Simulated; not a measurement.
Reaction (hydrogenolysis of the Sn–C bond): `[CH3][SnH2][CH2][AlH2]` + H₂ → `[CH3][SnH3]` + `[CH3][AlH2]`

Isolated molecules relaxed with PBE0-D4/def2-TZVP; ΔE leaves out vibrations. CBS: MP2 limit from def2 TZ/QZ plus the TZ coupled-cluster correction, frozen cores. This one scheme is used for every species. DFT in def2-TZVPP. Elements past krypton have def2 core potentials. For Sn outer-core shells are correlated without core-valence functions, which leaves a few kJ/mol of doubt a bond. Each species was taken in one conformer, which may not be the lowest.

```json
{"level": "r2SCAN-D4", "ΔE (kJ/mol)": "-21.6", "difference from CCSD(T)/CBS": "-9.9"}
{"level": "ωB97M-V", "ΔE (kJ/mol)": "-25.1", "difference from CCSD(T)/CBS": "-13.4"}
{"level": "PBE", "ΔE (kJ/mol)": "-28.0", "difference from CCSD(T)/CBS": "-16.3"}
{"level": "r2SCAN", "ΔE (kJ/mol)": "-23.8", "difference from CCSD(T)/CBS": "-12.1"}
{"level": "HF/def2-TZVPP", "ΔE (kJ/mol)": "-52.9", "difference from CCSD(T)/CBS": "-41.2"}
{"level": "CCSD/def2-TZVPP", "ΔE (kJ/mol)": "-26.0", "difference from CCSD(T)/CBS": "-14.3"}
{"level": "SCS-MP2/def2-QZVPP", "ΔE (kJ/mol)": "-13.8", "difference from CCSD(T)/CBS": "-2.1"}
{"level": "HF/CBS(def2)", "ΔE (kJ/mol)": "-52.3", "difference from CCSD(T)/CBS": "-40.6"}
{"level": "MP2/CBS(def2)", "ΔE (kJ/mol)": "-1.8", "difference from CCSD(T)/CBS": "9.9"}
{"level": "CCSD/CBS(def2)", "ΔE (kJ/mol)": "-18.5", "difference from CCSD(T)/CBS": "-6.8"}
{"level": "CCSD(T)/CBS", "ΔE (kJ/mol)": "-11.7", "difference from CCSD(T)/CBS": "0"}
```

Largest T1 diagnostic among the species: 0.012.

From PBE to PBE0 (25 % exact exchange), in def2-TZVPP and without D4, ΔE moves by −3.4 kJ/mol. The D4 term adds +12.7 kJ/mol with B3LYP and +7.2 kJ/mol with PBE0; it sums over pairs of atoms, weighted by their polarisabilities, and B3LYP, whose exchange is more repulsive, gets the larger term. In def2-TZVPP, CCSD(T) changes the Hartree–Fock value by +33.7 kJ/mol (the triples alone add +6.8 kJ/mol) and MP2 changes it by +43.6 kJ/mol.

B3LYP here is the variant with VWN-RPA as its local correlation; programs differ in this.

CCSD(T)/CBS has its own doubt, a few kJ/mol and more with outer-core shells, so smaller differences from it don't rank the levels.

Wall-clock times of runs on species here (2 to 13 atoms): PBE0-D4/def2-TZVPP single point (4 runs), 0.05 to 3.8 s each on 2 to 4 threads; B97M-V/def2-TZVPP single point (3 runs), 0.15 to 4.2 s each on 2 threads; wB97M-V/def2-TZVPP single point (4 runs), 0.15 to 15 s each on 2 to 4 threads; CCSD(T)/def2-TZVPP single point (4 runs), 0.1 s to 4.4 min each on 2 to 4 threads; MP2/def2-QZVPP single point (2 runs), 4.7 to 28 s each on 2 to 4 threads; CCSD(T)/def2-QZVPP single point (2 runs), 0.15 s to 6.2 min each on 2 threads. The processor was Arm Neoverse V1 (where recorded). Some hosts were shared with other jobs. The program was a development build.
